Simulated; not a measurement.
All-electron atom: neutral phosphorus in [Ne] 3s2 3p3.

All-electron calculation, scalar-relativistic Kohn-Sham, SCAN, spin-polarised, spherical densities, finite nucleus; open shells are filled with parallel spins first; meta-GGA in the generalised Kohn-Sham scheme; Fermi nuclear charge, rms radius 3.1889 fm. Program: a radial shooting solver on a logarithmic mesh with Libxc functionals.

Energy parts (hartree):
part                      energy
total                 -342.16102
kinetic                343.26254
electron-nucleus      -816.06769
Hartree                153.93603
exchange-correlation   -23.29190

Orbitals (lengths in bohr, moments of r in powers of bohr; <r^-3> diverges for s and p1/2; r(max) is where P^2 peaks):
1s up: occ. 1; eigenvalue (hartree) -77.03159; <r^2> 0.01446; <1/r> 14.64; r(max) 0.06767
1s down: occ. 1; eigenvalue (hartree) -77.01548; <r^2> 0.01445; <1/r> 14.65; r(max) 0.06766
2s up: occ. 1; eigenvalue (hartree) -6.54384; <r^2> 0.3191; <1/r> 2.837; r(max) 0.4179
2s down: occ. 1; eigenvalue (hartree) -6.53388; <r^2> 0.3191; <1/r> 2.833; r(max) 0.4183
2p up: occ. 3; eigenvalue (hartree) -4.65544; <r^2> 0.2943; <r^-3> 63.66; <1/r> 2.714; r(max) 0.3544
2p down: occ. 3; eigenvalue (hartree) -4.63646; <r^2> 0.2940; <r^-3> 63.47; <1/r> 2.711; r(max) 0.3551
3s up: occ. 1; eigenvalue (hartree) -0.57759; <r^2> 4.209; <1/r> 0.7113; r(max) 1.585
3s down: occ. 1; eigenvalue (hartree) -0.44286; <r^2> 4.303; <1/r> 0.7113; r(max) 1.569
3p up: occ. 3; eigenvalue (hartree) -0.24565; <r^2> 6.323; <r^-3> 3.764; <1/r> 0.5818; r(max) 1.829

The highest occupied level is 3p up at -6.684 eV. Spin moment in Bohr magnetons: 3. The electron density at the nucleus is 2390 e/bohr^3 (large components only). Summed over all electrons, <r^2> = 29.91 bohr^2, which gives a Langevin (diamagnetic) susceptibility term of -23.7 x 10^-6 cm^3/mol.

Empty levels of this run are not shown, since the potential may be unsettled where no density lies.

Timing: the run behind this took 0.97 s of wall time on one thread (processor not recorded).
